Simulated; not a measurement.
## Molecular dynamics of F2GeH2

input.yaml

```yaml
crystal:
  periodic: [false, false, false]
  atoms:
    - { symbol: Ge, position_ang: [-0.254245, 0.086577, 0.34979] }
    - { symbol: H, position_ang: [0.982895, -0.06768, 1.405267] }
    - { symbol: F, position_ang: [1.750362, -0.005544, 0.373826] }
    - { symbol: H, position_ang: [-0.56062, 1.21644, -0.673108] }
    - { symbol: F, position_ang: [-0.663693, -1.335892, -0.567873] }
basis:
  gaussian: { orbitals: def2-SVP }
hamiltonian:
  xc: r2scan
  dispersion: d4
md:
  timestep: 0.5
  n_steps: 200
  ensemble: nve
  temperature: 300.0
  initial_velocities: maxwell_boltzmann
  seed: 11187
```

Launched with:

```bash
$ dft run input.yaml --threads 1 --pin off --max-ram 2048MiB --backend cpu --events-out ev --progress --plain --runs-dir out
```

It starts at the highest image of a converged band. Of that band: Neighbouring images differ by up to 1.2 eV, so the band resolves the path poorly. A vibrational analysis at the climbing image gives one clearly imaginary mode, 1191i cm⁻¹: a first-order saddle point.

Output, in part (step lines, the closing report, with atoms numbered from 0):

```
md step     0: t =     0.00 fs  T =   300.0 K  F+E_penalty+E_count = -61969.83184619 eV  E_kin = 0.116334 eV  conserved = -61969.71551220 eV  (27 SCF iters)
md step     1: t =     0.50 fs  T =   298.1 K  F+E_penalty+E_count = -61969.83112137 eV  E_kin = 0.115615 eV  conserved = -61969.71550669 eV  (31 SCF iters)
md step     2: t =     1.00 fs  T =   293.2 K  F+E_penalty+E_count = -61969.82919700 eV  E_kin = 0.113713 eV  conserved = -61969.71548366 eV  (30 SCF iters)
md step     3: t =     1.50 fs  T =   286.3 K  F+E_penalty+E_count = -61969.82645252 eV  E_kin = 0.111008 eV  conserved = -61969.71544438 eV  (31 SCF iters)
md step     4: t =     2.00 fs  T =   278.8 K  F+E_penalty+E_count = -61969.82352052 eV  E_kin = 0.108127 eV  conserved = -61969.71539324 eV  (31 SCF iters)
md step     5: t =     2.50 fs  T =   273.0 K  F+E_penalty+E_count = -61969.82121551 eV  E_kin = 0.105879 eV  conserved = -61969.71533691 eV  (30 SCF iters)
md step     6: t =     3.00 fs  T =   271.1 K  F+E_penalty+E_count = -61969.82042624 eV  E_kin = 0.105142 eV  conserved = -61969.71528400 eV  (29 SCF iters)
md step     7: t =     3.50 fs  T =   275.3 K  F+E_penalty+E_count = -61969.82198904 eV  E_kin = 0.106748 eV  conserved = -61969.71524154 eV  (30 SCF iters)
[... lines left out ...]
Total energy: -61970.56288485 eV, -2277.3761808619 hartree
Atom 0 at    -0.237211     0.103033     0.386708 Å, force     3.520888    -3.030065    -2.057986 eV/Å
Atom 1 at    -0.767531    -0.206130     1.679378 Å, force    -0.872474    -0.440927     1.891683 eV/Å
Atom 2 at     1.635011    -0.021862     0.173938 Å, force    -1.387834    -0.812814     0.939636 eV/Å
Atom 3 at     0.355955     1.338438    -0.011549 Å, force    -0.951950     2.632403    -1.269350 eV/Å
Atom 4 at    -0.569222    -1.381611    -0.558766 Å, force    -0.308629     1.651402     0.496016 eV/Å
Dipole moment:    -0.588927     0.460128     0.309233 e Å
```

The steps, from the saved trajectory:

```json
{"time (fs)": "0", "T (K)": "300", "potential energy less start (eV)": "0.000", "conserved less start (meV/atom)": "0.00"}
{"time (fs)": "3", "T (K)": "271", "potential energy less start (eV)": "0.011", "conserved less start (meV/atom)": "0.05"}
{"time (fs)": "6", "T (K)": "428", "potential energy less start (eV)": "-0.049", "conserved less start (meV/atom)": "0.06"}
{"time (fs)": "9", "T (K)": "992", "potential energy less start (eV)": "-0.268", "conserved less start (meV/atom)": "0.13"}
{"time (fs)": "12", "T (K)": "2453", "potential energy less start (eV)": "-0.834", "conserved less start (meV/atom)": "0.11"}
{"time (fs)": "15", "T (K)": "4617", "potential energy less start (eV)": "-1.676", "conserved less start (meV/atom)": "-0.32"}
{"time (fs)": "18", "T (K)": "5564", "potential energy less start (eV)": "-2.043", "conserved less start (meV/atom)": "-0.35"}
{"time (fs)": "21", "T (K)": "5159", "potential energy less start (eV)": "-1.886", "conserved less start (meV/atom)": "-0.23"}
{"time (fs)": "24", "T (K)": "4241", "potential energy less start (eV)": "-1.529", "conserved less start (meV/atom)": "-0.15"}
{"time (fs)": "27", "T (K)": "3271", "potential energy less start (eV)": "-1.153", "conserved less start (meV/atom)": "-0.15"}
{"time (fs)": "30", "T (K)": "2200", "potential energy less start (eV)": "-0.738", "conserved less start (meV/atom)": "-0.21"}
{"time (fs)": "33", "T (K)": "1201", "potential energy less start (eV)": "-0.348", "conserved less start (meV/atom)": "0.22"}
{"time (fs)": "36", "T (K)": "2164", "potential energy less start (eV)": "-0.724", "conserved less start (meV/atom)": "-0.24"}
{"time (fs)": "39", "T (K)": "3082", "potential energy less start (eV)": "-1.080", "conserved less start (meV/atom)": "-0.19"}
{"time (fs)": "42", "T (K)": "3637", "potential energy less start (eV)": "-1.294", "conserved less start (meV/atom)": "-0.09"}
{"time (fs)": "45", "T (K)": "4452", "potential energy less start (eV)": "-1.611", "conserved less start (meV/atom)": "-0.17"}
{"time (fs)": "48", "T (K)": "5018", "potential energy less start (eV)": "-1.831", "conserved less start (meV/atom)": "-0.27"}
{"time (fs)": "51", "T (K)": "4541", "potential energy less start (eV)": "-1.646", "conserved less start (meV/atom)": "-0.17"}
{"time (fs)": "54", "T (K)": "3318", "potential energy less start (eV)": "-1.171", "conserved less start (meV/atom)": "-0.06"}
{"time (fs)": "57", "T (K)": "2214", "potential energy less start (eV)": "-0.742", "conserved less start (meV/atom)": "0.04"}
{"time (fs)": "60", "T (K)": "1875", "potential energy less start (eV)": "-0.611", "conserved less start (meV/atom)": "-0.01"}
{"time (fs)": "63", "T (K)": "1996", "potential energy less start (eV)": "-0.658", "conserved less start (meV/atom)": "-0.10"}
{"time (fs)": "66", "T (K)": "2128", "potential energy less start (eV)": "-0.709", "conserved less start (meV/atom)": "0.07"}
{"time (fs)": "69", "T (K)": "2760", "potential energy less start (eV)": "-0.955", "conserved less start (meV/atom)": "-0.24"}
{"time (fs)": "72", "T (K)": "2715", "potential energy less start (eV)": "-0.937", "conserved less start (meV/atom)": "-0.08"}
{"time (fs)": "75", "T (K)": "2724", "potential energy less start (eV)": "-0.940", "conserved less start (meV/atom)": "0.04"}
{"time (fs)": "78", "T (K)": "3663", "potential energy less start (eV)": "-1.305", "conserved less start (meV/atom)": "-0.08"}
{"time (fs)": "81", "T (K)": "4663", "potential energy less start (eV)": "-1.694", "conserved less start (meV/atom)": "-0.37"}
{"time (fs)": "84", "T (K)": "4619", "potential energy less start (eV)": "-1.675", "conserved less start (meV/atom)": "-0.13"}
{"time (fs)": "87", "T (K)": "4370", "potential energy less start (eV)": "-1.580", "conserved less start (meV/atom)": "-0.38"}
{"time (fs)": "90", "T (K)": "3186", "potential energy less start (eV)": "-1.120", "conserved less start (meV/atom)": "-0.07"}
{"time (fs)": "93", "T (K)": "2499", "potential energy less start (eV)": "-0.853", "conserved less start (meV/atom)": "-0.03"}
{"time (fs)": "96", "T (K)": "2354", "potential energy less start (eV)": "-0.798", "conserved less start (meV/atom)": "-0.31"}
{"time (fs)": "99", "T (K)": "1875", "potential energy less start (eV)": "-0.609", "conserved less start (meV/atom)": "0.28"}
```

The run went to its last step. The conserved energy stayed within 0.42 meV per atom of its start (net change 0.11 meV per atom), so the integration is sound. The kinetic energy rose, since the run started high on the potential surface and went downhill. A run of 0.1 ps of so small a system gives no equilibrium averages. The orbitals stay closed-shell, which can raise the energy where a bond breaks towards radicals; this wasn't checked here.

Between its relaxed ends the band would form H2–F3 and break Ge1–H2, Ge1–F3. These pairs go: H2–F3 1.29 → 2.84 Å, Ge1–H2 1.63 → 1.43 Å, Ge1–F3 2.01 → 1.89 Å. In the last frame they stand as before the step (other bonds may differ from the relaxed reactants and products). It ends as one piece, F2GeH2. Pairs count as bonded within 1.25 times the sum of covalent radii (0.12 Å more for H–H).

Last frame:

```xyz
5
Properties=species:S:1:pos:R:3
Ge -0.237 0.103 0.387
H -0.767 -0.206 1.679
F 1.635 -0.022 0.174
H 0.356 1.338 -0.011
F -0.569 -1.382 -0.559
```

The run took 9.6 min on 1 thread of Intel(R) Xeon(R) Platinum 8488C (Sapphire Rapids), on a shared host, peak memory 0.14 GiB.
